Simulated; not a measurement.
The gradient vanishes at this geometry of H4O3Si2 (drawn as O[SiH]1O[SiH2]O1).

```xyz
9

O      1.4614     0.6229     1.4334
Si     0.0591     0.0105     0.8434
O     -0.6903     1.0119    -0.2876
Si    -0.4822    -0.1858    -1.4655
O      0.2847    -1.1796    -0.3298
H      1.5589     0.6447     2.3972
H     -0.8214    -0.4033     1.9671
H     -1.7686    -0.7487    -1.9640
H      0.3982     0.2275    -2.5944
```
Charge 0, spin multiplicity 1.

Problem. Minimum or saddle, according to PBE/def2-TZVP, restricted as run?

Solution. Minimum. Modes (cm⁻¹): 114, 151, 275, 361, 539, 580, 641, 678, 693, 747, 795, 800 (the lowest ones). Another start of this set ends 1.34 kcal/mol lower at this level (same bonds; that end against this one: another conformation, H–O–Si–O torsions 52° against 129°; Cs).
